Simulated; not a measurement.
Consider the formal exchange of groups at the Si–N bond: `N[SiH](O)[GaH2]` + `CF` → `O[SiH]([GaH2])CF` + NH₃.

Isolated molecules relaxed with PBE0-D4/def2-TZVP; ΔE leaves out vibrations. CCSD(T)/CBS adds triple-zeta CCSD(T) − MP2 to the extrapolated MP2 energy (def2 sets, frozen cores). This one scheme is used for every species. DFT in def2-TZVPP. For Ga outer-core shells are correlated without core-valence functions, which leaves a few kJ/mol of doubt a bond. Scalar relativity is left out up to krypton. Each species was taken in one conformer, which may not be the lowest.

`N[SiH](O)[GaH2]`:

```xyz
10

N     0.542   -0.280    1.531
Si    0.348   -0.417   -0.168
O     1.445    0.391   -1.118
Ga   -1.752    0.578   -0.797
H     1.122   -0.913    2.059
H     0.399    0.590    2.017
H     0.500   -1.883   -0.409
H     2.347    0.065   -1.136
H    -2.174    1.978   -0.202
H    -2.777   -0.108   -1.776
```

`CF`:

Z-matrix (Å, degrees):
```
C
F 1 1.376
H 1 1.092 2 109.1
H 1 1.092 2 109.1 3 -120.0
H 1 1.092 2 109.1 3 120.0
```

`O[SiH]([GaH2])CF`:

```xyz
11

O    -2.110   -0.457   -0.221
Si   -0.746    0.424    0.103
Ga    0.863    0.503   -1.687
C     0.505   -0.537    1.190
F     1.599   -0.825    0.317
H    -2.849   -0.361    0.382
H    -1.143    1.655    0.852
H     0.857   -0.573   -2.829
H     1.960    1.630   -1.690
H     0.144   -1.498    1.565
H     0.921    0.040    2.019
```

NH₃:

Cartesian coordinates in Å:
```
N -0.084 -0.269 -0.004
H 0.848 -0.162 -0.385
H -0.698 0.325 -0.548
H -0.066 0.106 0.937
```

```tsv
level	ΔE (kJ/mol)
r2SCAN0	77.2
BHLYP	86.0
CAM-B3LYP	80.8
MP2/def2-QZVPP	80.8
```

Task: What does CCSD(T)/CBS give? (Best estimate.)

Result: Computed: +76.4 kJ/mol. The listed levels differ from it by 0.8, 9.6, 4.4, 4.4 kJ/mol.

Largest T1 diagnostic among the species: 0.013.

Leaving LDA and LC-ωPBE aside and taking each functional with its dispersion term where it has one, the values, not all of them listed here, spread over 15.2 kJ/mol, from PBE-D4 to BHLYP-D4. From BLYP to BHLYP (50 % exact exchange), in def2-TZVPP and without D4, ΔE moves by +9.1 kJ/mol.

CCSD(T)/CBS has its own doubt, a few kJ/mol and more with outer-core shells, so smaller differences from it don't rank the levels.

Wall times of runs on species here (4 to 11 atoms): PBE0-D4/def2-TZVPP single point (4 runs), 0.46 to 4.3 s each on 2 to 4 threads; BHLYP-D4/def2-TZVPP single point (4 runs), 0.6 to 4.5 s each on 2 to 4 threads; LC-wPBE/def2-TZVPP single point (3 runs), 0.75 to 3.4 s each on 2 to 4 threads; MP2/def2-QZVPP single point (2 runs), 15 to 30 s each on 4 threads; PBE0-D4/def2-TZVP relaxation (4 runs), 2.4 to 83 s each on 2 to 4 threads; CCSD(T)/def2-TZVPP single point (4 runs), 1.5 s to 5.5 min each on 2 to 4 threads. They ran on AMD EPYC 7R13 or Arm Neoverse V2 (where recorded). Some hosts were shared, so the times are rough. The program was a development build.
